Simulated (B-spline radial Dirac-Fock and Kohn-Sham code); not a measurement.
**Form factor and incoherent scattering function of Cu**

System: atomic copper, configuration [Ar] 3d9 4s2 (not the ground configuration).

Input file task.json (cfg lists n, l and occupation; rrms is the nuclear radius in fm):

```json
{"items": [{
  "Z": 29,
  "q": 0,
  "cfg": [[1, 0, 2], [2, 0, 2], [2, 1, 6], [3, 0, 2], [3, 1, 6], [3, 2, 9], [4, 0, 2]],
  "A": 63,
  "rrms": 3.8823,
  "do": ["scatter"],
  "s": [0.0, 0.05, 0.1, 0.15, 0.2, 0.25, 0.3, 0.35, 0.4, 0.45, 0.5, 0.6, 0.7, 0.8, 0.9, 1.0, 1.1, 1.2, 1.4, 1.6, 1.8, 2.0, 2.5, 3.0, 3.5, 4.0, 5.0, 6.0],
  "pz": [0, 0.1, 0.2, 0.3, 0.4, 0.5, 0.6, 0.8, 1.0, 1.2, 1.4, 1.6, 1.8, 2.0, 2.5, 3.0, 4.0, 5.0, 7.0, 10.0, 15.0, 20.0, 30.0, 40.0, 60.0, 100.0],
  "hv_scatter": [1000, 2000, 5000, 10000, 17479.3, 20000, 30000, 100000]
}]}
```

Command: `python xray_run.py task.json out`

The computed values come from a radial finite-basis atomic code: Dirac-Fock orbitals of the configuration average with a finite nucleus. f₀ is the Fourier transform of the spherical electron density, S the Waller-Hartree incoherent function, and s = sin θ/λ. The electron scattering factor follows from the Mott-Bethe formula f_e = 0.023934 Å⁻¹·(Z − f₀)/s².

```
s (Å⁻¹)      f₀       S  f_e (Å)
      0  29.000   0.000        –
   0.05  28.379   0.934    5.944
    0.1  26.868   2.705    5.103
   0.15  25.047   4.285    4.204
    0.2  23.213   5.703    3.463
   0.25  21.427   7.095    2.900
    0.3  19.699   8.449    2.473
   0.35  18.044   9.726    2.141
    0.4  16.485  10.914    1.872
   0.45  15.045  12.017    1.649
    0.5  13.739  13.043    1.461
    0.6  11.551  14.898    1.160
    0.7   9.895  16.507    0.933
    0.8   8.684  17.877    0.760
    0.9   7.809  19.024    0.626
      1   7.169  19.979    0.523
    1.1   6.681  20.779    0.441
    1.2   6.284  21.462    0.378
    1.4   5.618  22.585    0.286
    1.6   5.008  23.497    0.224
    1.8   4.418  24.262    0.182
      2   3.860  24.904    0.150
    2.5   2.724  26.075    0.101
      3   2.002  26.798    0.072
    3.5   1.591  27.265    0.054
      4   1.358  27.597    0.041
      5   1.105  28.070    0.027
      6   0.929  28.394    0.019
```

f₀ starts at the number of electrons, 29, and has fallen to half at s ≈ 0.47 Å⁻¹. The sum of ⟨r²⟩ over the electrons is 35.76 bohr². It fixes the forward electron scattering factor, f_e(0) = (a₀/3)Σ⟨r²⟩ = 6.307 Å.
